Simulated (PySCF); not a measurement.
Intended: Cl5Ta, charge -1, doublet, at a GFN2-xTB geometry (such geometries of metal compounds can be far from the true shape) (the multiplicity is a formal guess) (core potentials on Ta) (in this run its highest filled SCF level lies above zero, so its values depend strongly on the basis, on diffuse functions most of all), PySCF with DF-R2SCAN/def2-SV(P).

Input for PySCF:
```python
from pyscf import gto, scf, dft

mol = gto.M(
    atom='''
Ta    0.05144744    0.04207757   -0.03644656
Cl    1.73907412   -0.59013818    1.59068050
Cl   -1.61972561    0.68775034   -1.67522975
Cl    0.07586183    2.18513661    0.77698286
Cl    1,13346920   -1.19605508   -1.63370108
Cl   -1.54960089   -1.26737972    1.09777330
''',
    basis='def2-sv(p)',
    ecp={'Ta': 'def2-sv(p)'},
    charge=-1,
    spin=1,
    verbose=4,
)

mf = dft.UKS(mol)
mf.xc = 'r2scan'
mf = mf.density_fit(auxbasis='def2-universal-jkfit')
mf.kernel()
mf.analyze()
```

Output, abridged:

```
spin_pop of  3 Cl 3dz^2     0.00193
spin_pop of  3 Cl 3dxz      0.00031
spin_pop of  3 Cl 3dx2-y2    0.00091
spin_pop of  4 Cl 1s        0.00000
spin_pop of  4 Cl 2s        0.00000
spin_pop of  4 Cl 3s        0.00004
spin_pop of  4 Cl 4s        0.00012
spin_pop of  4 Cl 2px      -0.00004
spin_pop of  4 Cl 2py      -0.00000
spin_pop of  4 Cl 2pz      -0.00005
spin_pop of  4 Cl 3px      -0.99974
spin_pop of  4 Cl 3py      -0.00006
spin_pop of  4 Cl 3pz      -0.99965
spin_pop of  4 Cl 4px      -0.00022
spin_pop of  4 Cl 4py       0.00006
spin_pop of  4 Cl 4pz      -0.00030
spin_pop of  4 Cl 3dxy     -0.00000
spin_pop of  4 Cl 3dyz     -0.00000
spin_pop of  4 Cl 3dz^2    -0.00000
spin_pop of  4 Cl 3dxz     -0.00009
spin_pop of  4 Cl 3dx2-y2   -0.00008
spin_pop of  5 Cl 1s        0.00000
spin_pop of  5 Cl 2s       -0.00000
spin_pop of  5 Cl 3s        0.00420
spin_pop of  5 Cl 4s        0.00944
spin_pop of  5 Cl 2px       0.00000
spin_pop of  5 Cl 2py       0.00000
spin_pop of  5 Cl 2pz       0.00000
spin_pop of  5 Cl 3px       0.00436
spin_pop of  5 Cl 3py       0.01436
spin_pop of  5 Cl 3pz       0.00792
spin_pop of  5 Cl 4px       0.00669
spin_pop of  5 Cl 4py       0.00232
spin_pop of  5 Cl 4pz       0.00906
spin_pop of  5 Cl 3dxy      0.00099
spin_pop of  5 Cl 3dyz      0.00192
spin_pop of  5 Cl 3dz^2     0.00269
spin_pop of  5 Cl 3dxz      0.00092
spin_pop of  5 Cl 3dx2-y2    0.00389
In total            50.00000 | 49.00000

WARN: System has nonzero charge -1; the dipole moment is origin-dependent.
Location of origin: [0. 0. 0.]

Dipole moment(X, Y, Z, Debye):  6.24813, 64107986.30945, -7.73545
```

Q: What went wrong, and how is it mended?

A: A coordinate of atom 5 has a decimal comma. The run doesn't converge: `SCF not converged.`. Mend: use a decimal point.
```diff
     atom='''
-Ta    0.05144744    0.04207757   -0.03644656
-Cl    1.73907412   -0.59013818    1.59068050
-Cl   -1.61972561    0.68775034   -1.67522975
-Cl    0.07586183    2.18513661    0.77698286
-Cl    1,13346920   -1.19605508   -1.63370108
-Cl   -1.54960089   -1.26737972    1.09777330
+Ta    0.051447    0.042078   -0.036447
+Cl    1.739074   -0.590138    1.590680
+Cl   -1.619726    0.687750   -1.675230
+Cl    0.075862    2.185137    0.776983
+Cl    1.133469   -1.196055   -1.633701
+Cl   -1.549601   -1.267380    1.097773
 ''',
```
The mended run converges to -2357.56849 Eh.
